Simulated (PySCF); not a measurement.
Lowest empty level (eV) of eight silicon and germanium compounds: PBE beside M06-2X, computed with PySCF for isolated molecules in the bases named; differences from unrounded values. The eight are the first of their class met in an unordered collection, after screening for sound electronic states; none was chosen by its value. Each molecule has one DFT geometry for both levels.

```
molecule                                                     basis  M06-2X    PBE  difference
-------------------------------------------------------  ---------  ------  -----  ----------
Si(H)(F)(Br)(vinyl) (C2H4BrFSi), SMILES C(=C)[SiH](F)Br  def2-TZVP   -0.29  -2.17       -1.87
C2H9FOSi2, SMILES O(C)[Si@H](F)[SiH2]C                   def2-TZVP    0.63  -0.95       -1.58
CH7ClOSi3, SMILES [SiH2]1[SiH2][Si@@H](OC1)Cl            def2-TZVP    0.05  -1.58       -1.63
C2H3F3Si, SMILES C=C[Si](F)(F)F                          def2-TZVP   -0.43  -2.35       -1.92
BGeH₅O₂S, SMILES OB([S][GeH3])O                          def2-TZVP    0.47  -1.27       -1.74
C2H8F2Si2, SMILES FC(F)C([SiH3])[SiH3]                   def2-TZVP    0.91  -0.59       -1.50
C3H9FOSi, SMILES CC(C)(F)[SiH2]O                         def2-TZVP    0.99  -0.64       -1.63
C2H8FNSi, SMILES C[C@@H](N)[SiH2]F                       def2-TZVP    0.99  -0.64       -1.64
```

PBE lies below M06-2X in 8 and above it in 0 of the eight; the mean signed difference is -1.69 and the largest -1.92 eV.
